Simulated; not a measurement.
Polarisabilities and homonuclear dispersion coefficients (atomic units). Calculated with a radial shooting solver on a logarithmic mesh with Libxc functionals: scalar-relativistic Kohn-Sham, PBE, spin-polarised, spherical densities, finite nucleus; open shells are filled with parallel spins first (spin-orbit coupling, left out, can overturn this in heavy ions); Fermi nuclear charge, rms radius of each element as measured or else 0.836 A^(1/3) + 0.57 fm. Response by self-consistent Sternheimer equations with the Hartree and adiabatic LDA kernel, the relativistic mass of each level held fixed and spin-orbit coupling left out. For heavy and open-shell atoms this level of theory can miss by tens of per cent. "Uncoupled" leaves out the induced potential. Quadrupole and octupole values are given only where no p, d or f shell is open.

[
 {"species": "Pu+", "configuration": "[Rn] 5f6 7s1", "alpha1 (bohr^3)": "63.54", "alpha1, uncoupled": "125.5", "alpha2 (bohr^5)": "-", "alpha3 (bohr^7)": "-", "C6": "-", "C8": "-", "recommended alpha1": "-"},
 {"species": "S2+", "configuration": "[Ne] 3s2 3p2", "alpha1 (bohr^3)": "7.214", "alpha1, uncoupled": "11.95", "alpha2 (bohr^5)": "-", "alpha3 (bohr^7)": "-", "C6": "26.00", "C8": "-", "recommended alpha1": "-"},
 {"species": "Tm+", "configuration": "[Xe] 4f13 6s1", "alpha1 (bohr^3)": "59.82", "alpha1, uncoupled": "91.67", "alpha2 (bohr^5)": "-", "alpha3 (bohr^7)": "-", "C6": "467.1", "C8": "-", "recommended alpha1": "-"},
 {"species": "Eu", "configuration": "[Xe] 4f7 6s2", "alpha1 (bohr^3)": "178.8", "alpha1, uncoupled": "337.2", "alpha2 (bohr^5)": "-", "alpha3 (bohr^7)": "-", "C6": "2842", "C8": "-", "recommended alpha1": "184 +/- 20"},
 {"species": "Xe2+", "configuration": "[Kr] 4d10 5s2 5p4", "alpha1 (bohr^3)": "12.78", "alpha1, uncoupled": "21.40", "alpha2 (bohr^5)": "-", "alpha3 (bohr^7)": "-", "C6": "91.87", "C8": "-", "recommended alpha1": "-"},
 {"species": "Cd", "configuration": "[Kr] 4d10 5s2", "alpha1 (bohr^3)": "47.44", "alpha1, uncoupled": "88.77", "alpha2 (bohr^5)": "455.4", "alpha3 (bohr^7)": "8121", "C6": "424.7", "C8": "22110", "recommended alpha1": "46 +/- 2"}
]

Recommended values: Schwerdtfeger and Nagle, table of static dipole polarisabilities (2023 update), measured or computed.

Time and hardware: 6 timed runs behind this took 0.37 to 5 s of wall time each (median 1.3 s), on one thread (processor not recorded).
